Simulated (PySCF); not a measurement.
**[Ac(H2O)4]3+ at several levels of theory**

Computed with PySCF 2.14.0 (density fitting, no spin-orbit coupling) at the geometry relaxed with PBE0:

```xyz
13
[Ac(H2O)4]3+ (singlet)
Ac    0.0000    0.0000    0.0000
O     1.4646    1.4120    1.4700
H     1.3821    1.5767    2.4338
H     2.2634    1.9275    1.2257
O    -1.4648   -1.4700    1.4119
H    -2.2628   -1.2259    1.9280
H    -1.3825   -2.4337    1.5765
O     1.4646   -1.4120   -1.4700
H     2.2634   -1.9275   -1.2257
H     1.3821   -1.5767   -2.4338
O    -1.4648    1.4700   -1.4119
H    -1.3825    2.4337   -1.5765
H    -2.2628    1.2259   -1.9280
```

```csv
level,basis,state,HOMO (eV),gap (eV),charge on Ac1 (e),population of f-type functions on Ac1 (core shells left out),dipole about the centre of mass (D),largest force component (eV/Å)
PBE0,"Ac Stuttgart RSC 1997 with ECP60, O def2-SVP, H def2-SVP",singlet,-23.44,9.59,1.82,0.26,0.00,0.01
BLYP,the same,singlet,-21.44,6.73,1.63,0.30,0.00,0.59
BP86,the same,singlet,-21.67,6.91,1.66,0.30,0.00,0.55
TPSSh,the same,singlet,-22.40,8.20,1.77,0.27,0.00,0.26
PBE0,"Ac Stuttgart RSC 1997 with ECP60, O def2-TZVP, H def2-TZVP",singlet,-23.45,9.55,2.15,0.21,0.00,0.23
```

Charges are Mulliken's, which hang on the basis. The relaxation used the grid (50, 194), these runs (75, 302) or, all-electron (x2c bases, spin-free X2C Hamiltonian), (99, 590).

(1) What does r2SCAN with Ac Stuttgart RSC 1997 with ECP60, O def2-SVP, H def2-SVP give here?

No frequency check is given that shows the relaxed geometry to be a minimum.

Answers

(1) state singlet, HOMO (eV) -22.00, gap (eV) 7.67, charge on Ac1 (e) 1.80, population of f-type functions on Ac1 (core shells left out) 0.27, dipole about the centre of mass (D) 0.00, largest force component (eV/Å) 0.13. Time: 34 s on 4 threads of Intel(R) Xeon(R) Platinum 8259CL CPU @ 2.50GHz (Skylake/Cascade Lake), on a shared host, from an already converged density.
